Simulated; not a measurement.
Ionisation ladder of tantalum, from Ta to Ta21+. Each ion is in the ground configuration listed by NIST, and IE = E(next ion) - E(this ion). All-electron calculation, scalar-relativistic Kohn-Sham, PBE, spin-unpolarised, spherical densities, point nucleus. Program: a radial shooting solver on a logarithmic mesh with Libxc functionals.

\begin{tabular}{lrrrrrrrr}
species & configuration & IE, Delta-SCF (eV) & -e(HOMO) (eV) & HOMO & <r> HOMO (bohr) & IE, NIST (eV) & kind & error (eV) \\ \hline
Ta & [Xe] 4f14 5d3 6s2 & 8.468 & 3.591 & 5d & 2.26 & 7.550 & exp. & +0.918 \\
Ta+ & [Xe] 4f14 5d3 6s1 & 14.972 & 10.487 & 5d & 2.10 & 16.2 & semi-emp. & -1.228 \\
Ta2+ & [Xe] 4f14 5d3 & 23.604 & 18.312 & 5d & 1.99 & 23 & theory & +0.504 \\
Ta3+ & [Xe] 4f14 5d2 & 35.042 & 29.129 & 5d & 1.84 & 35 & theory & +0.042 \\
Ta4+ & [Xe] 4f14 5d1 & 47.554 & 41.149 & 5d & 1.73 & 48.27 & semi-emp. & -0.718 \\
Ta5+ & [Xe] 4f14 & 95.288 & 82.322 & 4f & 0.632 & 94.01 & semi-emp. & +1.278 \\
Ta6+ & [Xe] 4f13 & 123.51 & 108.50 & 4f & 0.610 & 119 & theory & +4.5 \\
Ta7+ & [Kr] 4d10 4f13 5s2 5p5 & 141.80 & 128.86 & 4f & 0.605 & 139 & theory & +2.8 \\
Ta8+ & [Kr] 4d10 4f13 5s2 5p4 & 160.54 & 149.90 & 4f & 0.600 & 159 & theory & +1.5 \\
Ta9+ & [Kr] 4d10 4f13 5s2 5p3 & 179.70 & 170.16 & 5p & 1.15 & 180 & theory & -0.3 \\
Ta10+ & [Kr] 4d10 4f13 5s2 5p2 & 199.24 & 189.52 & 5p & 1.13 & 213 & theory & -13.8 \\
Ta11+ & [Kr] 4d10 4f13 5s2 5p1 & 219.15 & 209.26 & 5p & 1.11 & 235 & theory & -15.9 \\
Ta12+ & [Kr] 4d10 4f13 5s2 & 256.72 & 240.15 & 4f & 0.580 & 262 & theory & -5.3 \\
Ta13+ & [Kr] 4d10 4f12 5s2 & 290.85 & 273.54 & 4f & 0.565 & 304 & theory & -13.1 \\
Ta14+ & [Kr] 4d10 4f11 5s2 & 334.34 & 308.42 & 4f & 0.551 & 338 & theory & -3.7 \\
Ta15+ & [Kr] 4d10 4f11 5s1 & 357.80 & 335.45 & 4f & 0.547 & 363 & theory & -5.2 \\
Ta16+ & [Kr] 4d10 4f11 & 381.73 & 362.96 & 4f & 0.542 & 396 & theory & -14.3 \\
Ta17+ & [Kr] 4d10 4f10 & 420.19 & 400.76 & 4f & 0.530 & 439 & theory & -18.8 \\
Ta18+ & [Kr] 4d10 4f9 & 459.98 & 439.90 & 4f & 0.519 & 482 & theory & -22.0 \\
Ta19+ & [Kr] 4d10 4f8 & 501.06 & 480.35 & 4f & 0.509 & 530 & theory & -28.9 \\
Ta20+ & [Kr] 4d10 4f7 & 543.39 & 522.06 & 4f & 0.499 & 570 & theory & -26.6 \\
Ta21+ & [Kr] 4d10 4f6 & 586.95 & 565.02 & 4f & 0.490 & 610 & theory & -23.0 \\
\end{tabular}

Reference values: NIST Atomic Spectra Database (exp. = measured, semi-emp. = semi-empirical, theory = theoretical value adopted there). Errors are taken from the NIST values before rounding. The ionisation energy per charge of the ion left behind rises most, in proportion, at Ta5+ ([Xe] 4f14), from 9.511 to 15.881 eV. Against the entries that are not theoretical the mean signed error is +1.1 % and the largest +12.2 %. Spin polarisation and multiplet splitting are left out, so open shells lie too high by an amount that depends on their filling. Spin-orbit splitting is averaged out at the scalar-relativistic level.

Beside tabulated values, note that spin-unpolarised runs miss the spin-polarisation part of the exchange energy of open shells.

Timing: 23 timed runs behind this needed 0.13 to 0.19 s of wall time each (median 0.15 s), on one thread (processor not recorded).
